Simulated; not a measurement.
Reactions of C11H13FHf (`[CH3][Hf]12345678([F])([CH]9[CH]1[CH]2[CH]3[CH]94)[CH]1[CH]5[CH]6[CH]7[CH]18`).

Isolated molecules relaxed with PBE0-D4/def2-TZVP; ΔE leaves out vibrations. CBS: MP2 limit from def2 TZ/QZ plus the TZ coupled-cluster correction, frozen cores. This one scheme is used for every species. def2 core potentials past Kr. For Hf, V outer-core shells are correlated without core-valence functions, which leaves a few kJ/mol of doubt a bond. Scalar relativity is left out up to krypton. One conformer a species, not always the lowest.

**Question.** Order these by ΔE at CCSD(T)/CBS, lowest first. (Best estimate.)
A. `[CH3][Hf]12345678([F])([C@H]9[C@@H]1[C@@H]2[C@@H]3[C@H]94)[C@H]1[C@@H]5[C@@H]6[C@@H]7[C@H]18` + HCl → `[F][Hf]12345678([Cl])([C@H]9[C@@H]1[C@@H]2[C@@H]3[C@H]94)[C@H]1[C@@H]5[C@@H]6[C@@H]7[C@H]18` + CH₄
B. `[CH3][Hf]12345678([F])([C@H]9[C@@H]1[C@@H]2[C@@H]3[C@H]94)[C@H]1[C@@H]5[C@@H]6[C@@H]7[C@H]18` + `[O]=[V]([OH])([Cl])[Cl]` → `[OH][Hf]12345678([F])([C@H]9[C@@H]1[C@@H]2[C@@H]3[C@H]94)[C@H]1[C@@H]5[C@@H]6[C@@H]7[C@H]18` + `[CH3][V](=[O])([Cl])[Cl]`
C. `[CH3][Hf]12345678([F])([C@H]9[C@@H]1[C@@H]2[C@@H]3[C@H]94)[C@H]1[C@@H]5[C@@H]6[C@@H]7[C@H]18` + `NB(F)[SiH2]Cl` → `[F][Hf]12345678([Cl])([C@H]9[C@@H]1[C@@H]2[C@@H]3[C@H]94)[C@H]1[C@@H]5[C@@H]6[C@@H]7[C@H]18` + `C[SiH2]B(N)F`
D. `[CH3][Hf]12345678([F])([C@H]9[C@@H]1[C@@H]2[C@@H]3[C@H]94)[C@H]1[C@@H]5[C@@H]6[C@@H]7[C@H]18` + H₂O → `[CH3][Hf]12345678([OH])([C@H]9[C@@H]1[C@@H]2[C@@H]3[C@H]94)[C@H]1[C@@H]5[C@@H]6[C@@H]7[C@H]18` + H–F
E. `[CH3][Hf]12345678([F])([C@H]9[C@@H]1[C@@H]2[C@@H]3[C@H]94)[C@H]1[C@@H]5[C@@H]6[C@@H]7[C@H]18` + HCl → `[CH3][Hf]12345678([Cl])([C@H]9[C@@H]1[C@@H]2[C@@H]3[C@H]94)[C@H]1[C@@H]5[C@@H]6[C@@H]7[C@H]18` + H–F
F. `[CH3][Hf]12345678([F])([C@H]9[C@@H]1[C@@H]2[C@@H]3[C@H]94)[C@H]1[C@@H]5[C@@H]6[C@@H]7[C@H]18` + H₂O → `[OH][Hf]12345678([F])([C@H]9[C@@H]1[C@@H]2[C@@H]3[C@H]94)[C@H]1[C@@H]5[C@@H]6[C@@H]7[C@H]18` + CH₄

**Answer.** A (-204.3 kJ/mol), F (-144.6 kJ/mol), C (-95.3 kJ/mol), B (-30.5 kJ/mol), E (-3.6 kJ/mol), D (+56.8 kJ/mol).

Largest T1 diagnostic: 0.032, for `[O]=[V]([OH])([Cl])[Cl]`, so its coupled-cluster energy is less sure.

Wall-clock times of runs on species here (2 to 27 atoms): PBE0-D4/def2-TZVP vibrational analysis (7 runs), 0.8 s to 2.1 min each on 2 to 4 threads; PBE0-D4/def2-TZVP relaxation (13 runs), 0.65 to 87 s each on 2 to 11 threads, plus one NVIDIA H100 GPU for 5 of the runs. They ran on various AMD EPYC, Arm Neoverse and Intel Xeon processors (where recorded). Some hosts were shared with other jobs. The program was a development build.
